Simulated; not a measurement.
`C[O][Sn]([CH3])([F])[S]C` → `C[S][SnH]([CH3])[F]` + `C=O` at 500 K and 1 bar (β-hydride elimination).

Isolated molecules relaxed with PBE0-D4/def2-TZVP; ΔE leaves out vibrations. CBS: MP2 limit from def2 TZ/QZ plus the TZ coupled-cluster correction, frozen cores. This one scheme is used for every species. Elements past krypton have def2 core potentials. For Sn outer-core shells are correlated without core-valence functions, which leaves a few kJ/mol of doubt a bond. Each species was taken in one conformer, which may not be the lowest.

| species | CCSD(T)/CBS energy (Eh) | H − E (kJ/mol) | S (J/(mol·K)) |
| --- | --- | --- | --- |
| `C[O][Sn]([CH3])([F])[S]C` | -906.42250 | 386.5 | 588.4 |
| `C[S][SnH]([CH3])[F]` | -791.97424 | 277.4 | 488.9 |
| `C=O` | -114.39408 | 87.9 | 238.5 |

H − E and S are ideal-gas, rigid-rotor, harmonic terms from PBE0-D4/def2-TZVP, for one conformer and one mirror image of each species. 1 Eh = 2625.50 kJ/mol, R = 8.31446 J/(mol·K).

Task: By hand: ΔE, ΔH, ΔS and ΔG.

Result: ΔE = (-791.97424) + (-114.39408) − (-906.42250) = 0.05418 Eh = 142.2 kJ/mol. Δ(H − E) = 277.4 + 87.9 − 386.5 = -21.2, so ΔH = 121.0 kJ/mol. ΔS = 488.9 + 238.5 − 588.4 = 139.0 J/(mol·K). ΔG = 121.0 − 500 × (139.0)/1000 = 51.5 kJ/mol.

Task: By hand: the equilibrium constant, and the temperature at which ΔG would vanish if ΔH and ΔS stayed fixed.

Result: log₁₀ K = −ΔG/(RT ln 10) = -5.4. ΔG = 0 at ΔH/ΔS = 871 K.

The number of gas molecules changes by +1, which sets the sign of ΔS. A doubt of 5 kJ/mol in ΔE shifts log₁₀ K by 0.5 here. Other conformers and mirror images would add mixing entropy, several J/(mol·K) or more a flexible species. Modes under 60 cm⁻¹, often nearly free rotors, make the harmonic entropy too high. These are equilibria of isolated gas molecules and say nothing of rates. Largest T1 diagnostic: 0.015 (customary marks: 0.02 for closed shells, 0.045 for open ones).

Wall times of runs on species here (4 to 16 atoms): PBE0-D4/def2-TZVP relaxation (3 runs), 4.1 to 79 s each on 2 to 3 threads, plus one NVIDIA H100 GPU for 2 of the runs; PBE0-D4/def2-TZVP vibrational analysis (3 runs), 4 s to 4.2 min each on 2 to 3 threads, plus one NVIDIA H100 GPU for 2 of the runs. The processor was AMD EPYC 7R13 (where recorded). Some hosts and some GPUs were shared with other jobs. The program was a development build.
